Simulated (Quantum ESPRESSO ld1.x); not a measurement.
Es II, configuration [Rn] 5f11 7p1 (not the ground configuration). Calculated with ld1.x of Quantum ESPRESSO 7.5: Dirac Kohn-Sham, relativistic LDA (MacDonald-Vosko exchange, VWN5 correlation), spin-unpolarised, spherical densities, point nucleus; open shells are shared between the two j in proportion to 2j + 1.

Normalised radial functions P(r) = r R(r) (large component), r in bohr:

r	6p3/2	5f5/2	7p1/2
0.0007037	0.0008	0.0000	0.0037
0.0008325	0.0011	0.0000	0.0042
0.0009769	0.0015	0.0000	0.0048
0.001156	0.0020	0.0000	0.0055
0.001356	0.0027	0.0000	0.0063
0.001604	0.0036	0.0000	0.0073
0.001883	0.0048	0.0000	0.0084
0.002227	0.0064	0.0000	0.0098
0.002613	0.0085	0.0000	0.0114
0.003091	0.0114	0.0000	0.0133
0.003628	0.0149	0.0000	0.0155
0.004292	0.0197	0.0000	0.0182
0.005077	0.0259	0.0000	0.0213
0.005957	0.0333	0.0000	0.0248
0.007047	0.0430	0.0001	0.0289
0.00827	0.0544	0.0001	0.0333
0.009783	0.0686	0.0002	0.0382
0.01148	0.0844	0.0004	0.0431
0.01358	0.1029	0.0007	0.0481
0.01594	0.1216	0.0013	0.0521
0.01885	0.1407	0.0022	0.0549
0.02212	0.1560	0.0038	0.0551
0.02617	0.1657	0.0065	0.0517
0.03071	0.1645	0.0109	0.0439
0.03633	0.1477	0.0183	0.0300
0.04298	0.1106	0.0302	0.0101
0.05043	0.0548	0.0476	-0.0134
0.05966	-0.0222	0.0750	-0.0399
0.07001	-0.1039	0.1124	-0.0619
0.08282	-0.1808	0.1661	-0.0750
0.09719	-0.2234	0.2318	-0.0715
0.115	-0.2127	0.3140	-0.0470
0.1349	-0.1371	0.3979	-0.0054
0.1596	0.0023	0.4777	0.0472
0.1873	0.1577	0.5266	0.0893
0.2215	0.2847	0.5251	0.1048
0.2621	0.3103	0.4472	0.0771
0.3075	0.2079	0.2913	0.0131
0.3638	-0.0122	0.0483	-0.0714
0.4269	-0.2552	-0.2332	-0.1345
0.505	-0.4347	-0.5362	-0.1481
0.5927	-0.4463	-0.7829	-0.0966
0.7011	-0.2626	-0.9546	0.0114
0.8227	0.0504	-1.0163	0.1291
0.9732	0.4192	-0.9813	0.2220
1.142	0.7075	-0.8778	0.2484
1.351	0.8741	-0.7289	0.1980
1.585	0.8883	-0.5770	0.0846
1.876	0.7806	-0.4277	-0.0783
2.219	0.6013	-0.3003	-0.2528
2.604	0.4162	-0.2034	-0.3988
3.08	0.2483	-0.1270	-0.5049
3.614	0.1329	-0.0760	-0.5474
4.275	0.0590	-0.0409	-0.5273
5.017	0.0230	-0.0206	-0.4540
5.935	0.0069	-0.0088	-0.3409
6.965	0.0017	-0.0034	-0.2256
8.239	0.0003	-0.0010	-0.1237
9.669	0.0000	-0.0003	-0.0582
11.44	0.0000	0.0000	-0.0212
13.42	0.0000	0.0000	-0.0064
15.88	0.0000	0.0000	-0.0014

6p3/2: eigenvalue -30.015 eV, 4 radial nodes at r = 0.0570, 0.159, 0.361, 0.804 bohr, <r> = 1.71 bohr, 90 % of the charge inside 2.49 bohr. 5f5/2: eigenvalue -14.145 eV, 1 radial node at r = 0.374 bohr, <r> = 1.13 bohr, 90 % of the charge inside 1.82 bohr. 7p1/2: eigenvalue -7.055 eV, 5 radial nodes at r = 0.0462, 0.137, 0.316, 0.690, 1.74 bohr, <r> = 4.30 bohr, 90 % of the charge inside 6.28 bohr.

Time and hardware: the run behind this needed 2 s of wall time on one thread (processor not recorded).
